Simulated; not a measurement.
Relaxed structures of CH₄BFSi, singlet (PBE0-D4/def2-TZVP; forces vanish, vibrations not checked; lower isomers may exist, and structures with a doubtful reference or unclear bonds are left out; Å). Basis: def2-TZVPP; cores frozen in the correlated methods.

(1) Rank them by CCSD(T) energy, lowest first, and give each one's height above the lowest. Links in brackets join atoms within 1.22 times the sum of their covalent radii (1.1 for two metals). (Judge from chemistry; the value comes from the calculation.)
A.
CH₄BFSi ([BH2][Si]([CH2])[F])
```
8
angstrom
B -0.7822 1.3697 -0.5164
Si -0.0652 -0.4503 -0.4308
C 0.8541 -1.0172 0.8921
F -0.3594 -1.4346 -1.6529
H -1.4270 1.7868 -1.4270
H -0.5378 2.0715 0.4174
H 1.2822 -2.0050 1.0125
H 1.0352 -0.3209 1.7051
```
B.
CH₄BFSi ([BH2][C]([F])[SiH2])
```
8
angstrom
B -0.6535 1.1058 -0.4572
Si 0.7717 -0.8455 0.8561
C -0.1605 -0.3120 -0.5122
F -0.4253 -1.1232 -1.5612
H -1.3039 1.5861 -1.3378
H -0.3677 1.7481 0.5128
H 1.3560 -2.1972 1.0172
H 1.0175 0.0974 1.9588
```
C.
CH₄BFSi ([BH][Si]([CH3])[F])
```
8
angstrom
B -0.8405 1.3146 -0.1016
Si -0.0252 -0.2852 -0.4834
C 1.0396 -1.2564 0.6792
F -0.6440 -1.2260 -1.6235
H 1.9134 -1.6624 0.1652
H -1.0594 2.4724 -0.0393
H 0.4809 -2.0829 1.1240
H 1.3859 -0.5994 1.4807
```

No T1 diagnostic of these runs exceeds 0.019. The restricted Hartree–Fock reference is unstable towards an unrestricted one at one or more of these structures.

Answers

(1) The calculation gives: A (0.0 kJ/mol), C (75.9 kJ/mol), B (175.0 kJ/mol). Heights count from the lowest.

For scale, one of the runs: CCSD(T)/def2-TZVPP, 191 basis functions, launched by `dft run in.yaml --threads 2 --pin off --events-out ev --progress --plain --max-ram 4352MiB`. Hardware: 2 CPU threads of an Arm Neoverse V2, shared host. Wall time 44 s; peak host memory 2.1 GiB.
